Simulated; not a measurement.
Reactions of C2H6AlFS (`C[S][AlH][CH2]F`).

Calculated with an electronic-structure code (gas phase, PBE0-D4/def2-TZVP geometries, no zero-point term in ΔE). CCSD(T)/CBS adds triple-zeta CCSD(T) − MP2 to the extrapolated MP2 energy (def2 sets, frozen cores). This one scheme is used for every species. Functionals use def2-TZVPP. def2 core potentials past Kr. For Ge, Mg, Sn, Ti outer-core shells are correlated without core-valence functions, which leaves a few kJ/mol of doubt a bond. Scalar relativity is left out up to krypton. One conformer a species, not always the lowest.

| reaction | PBE-D4 (kcal/mol) | MP2/CBS(def2) (kcal/mol) | B2PLYP (kcal/mol) | CCSD/CBS(def2) (kcal/mol) | CCSD(T)/CBS(def2) (kcal/mol) |
| --- | --- | --- | --- | --- | --- |
| `C[S][AlH][CH2]F` + `F[SiH](F)Cl` → `F[CH2][AlH2]` + `CS[Si](F)(F)Cl` | 13.2 | 14.2 | 14.8 | 14.3 | 14.3 |
| `C[S][AlH][CH2]F` + `C=N` → `C=NCF` + `C[S][AlH2]` | -0.9 | -0.3 | -0.7 | 0.0 | 0.0 |
| `C[S][AlH][CH2]F` + `[CH3][GeH]([F])[F]` → `C[S][AlH][F]` + `[CH3][GeH]([F])[CH2]F` | -23.5 | -26.8 | -24.8 | -26.1 | -25.9 |
| `C[S][AlH][CH2]F` + `C[O][Mg][NH2]` → `C[O][AlH][CH2]F` + `C[S][Mg][NH2]` | -4.9 | -4.5 | -6.1 | -5.2 | -5.0 |
| `C[S][AlH][CH2]F` + `C[SiH3]` → `C[S][AlH2]` + `FCC[SiH3]` | 4.4 | 3.3 | 3.9 | 3.0 | 3.2 |
| `C[S][AlH][CH2]F` + `[OH][Ti]([F])([Cl])[Cl]` → `F[CH2][AlH][F]` + `C[S][Ti]([OH])([Cl])[Cl]` | -0.2 | -9.0 | -4.0 | -2.7 | -4.9 |
| `C[S][AlH][CH2]F` + `C=C[CH2][GeH3]` → `C[S][AlH][GeH3]` + `C=CCCF` | -10.9 | -8.8 | -9.6 | -10.4 | -10.2 |
| `C[S][AlH][CH2]F` + `N=C[SiH3]` → `F[CH2][AlH][SiH3]` + `CSC=N` | 16.7 | 23.3 | 22.0 | 23.3 | 22.7 |
| `C[S][AlH][CH2]F` + `NBO` → `NB(O)CF` + `C[S][AlH2]` | -3.6 | -4.2 | -4.1 | -4.8 | -4.5 |
| `C[S][AlH][CH2]F` + `[OH][Sn][F]` → `[OH][AlH][CH2]F` + `C[S][Sn][F]` | -14.1 | -14.7 | -15.3 | -14.3 | -14.1 |

Largest T1 diagnostic: 0.025, for `C[S][Ti]([OH])([Cl])[Cl]`, so its coupled-cluster energy is less sure.

Wall-clock times of runs on species here (4 to 12 atoms): PBE-D4/def2-TZVPP single point (29 runs), 0.65 to 4.4 s each on 2 to 4 threads, plus one NVIDIA H100 GPU for one of the runs; PBE0-D4/def2-TZVP vibrational analysis (23 runs), 11 s to 3.3 min each on 2 to 4 threads. They ran on various AMD EPYC, Arm Neoverse and Intel Xeon processors (where recorded). Some hosts and some GPUs were shared, so the times are rough. The program was a development build.
